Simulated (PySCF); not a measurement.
C3H7NSi2.
Numbering: `[N:1]#[C:2]/[C:3]([SiH3:4])=[CH:5]/[SiH3:6]` (hydrogens: H7, H8, H9 on Si4; H10 on C5; H11, H12, H13 on Si6)

Computed, not measured: PBE0-D3(BJ)/def2-SVP geometry optimisation, gas phase in PySCF 2.14.0.

Q: List the bond lengths, angles and torsions at this level.

A: 
```json
{"bond": "N1≡C2", "length (Å)": "1.161", "order": "triple"}
{"bond": "C2–C3", "length (Å)": "1.431", "order": "single"}
{"bond": "C3–Si4", "length (Å)": "1.905", "order": "single"}
{"bond": "C3=C5", "length (Å)": "1.354", "order": "double"}
{"bond": "C5–Si6", "length (Å)": "1.882", "order": "single"}
{"bond": "Si4–H7, Si4–H8, Si4–H9", "length (Å)": "1.491", "order": "single"}
{"bond": "C5–H10", "length (Å)": "1.099", "order": "single"}
{"bond": "Si6–H11, Si6–H12, Si6–H13", "length (Å)": "1.493", "order": "single"}
```

Bonds in one row agree within 0.01 Å and their mean is given. Orders are formal, as drawn. A selection of angles:
```json
{"angle": "N1–C2–C3", "degrees": "177.8"}
{"angle": "C2–C3–Si4", "degrees": "115.9"}
{"angle": "C2–C3–C5", "degrees": "119.7"}
{"angle": "Si4–C3–C5", "degrees": "124.5"}
{"angle": "C3–Si4–H7", "degrees": "108.7"}
{"angle": "C3–Si4–H9", "degrees": "108.3"}
{"angle": "H7–Si4–H8", "degrees": "109.6"}
{"angle": "C3–C5–Si6", "degrees": "126.1"}
{"angle": "C3–C5–H10", "degrees": "117.1"}
{"angle": "Si6–C5–H10", "degrees": "116.8"}
{"angle": "C5–Si6–H11", "degrees": "110.0"}
{"angle": "C5–Si6–H13", "degrees": "108.3"}
{"angle": "H11–Si6–H12", "degrees": "109.3"}
```

Dihedral angles: C2–C3–C5–Si6 -179° (antiperiplanar). The mirror-image conformer, all signs reversed, is as good.

The 2 C–Si bonds span 1.882 Å (C5–Si6, drawn single) to 1.905 Å (C3–Si4, drawn single), a spread of 0.023 Å. The C–C distances run from 1.354 Å (C3=C5, drawn double) to 1.431 Å (C2–C3, drawn single), a spread of 0.077 Å. Si4 (SiH3 silicon) is tetrahedral (angles from 108.3° to 110.3°). Si6 (SiH3 silicon) is tetrahedral (angles from 108.3° to 110.0°). The 6 heavy atoms lie in one plane (0.005 Å rms). Of the pairs four or more bonds apart, Si4···H12 is among the closest relative to their van der Waals radii: 3.13 Å, 95 % of the sum of Bondi's values.

Whether it is a minimum is left open (no frequencies).

The PBE0-D3(BJ)/def2-SVP geometry optimisation behind this (13 atoms in its input) took 67 s of wall time on one thread of Intel Xeon Platinum 8259CL, with a peak memory of 0.5 GiB. The host was shared with other jobs, which can slow a run.
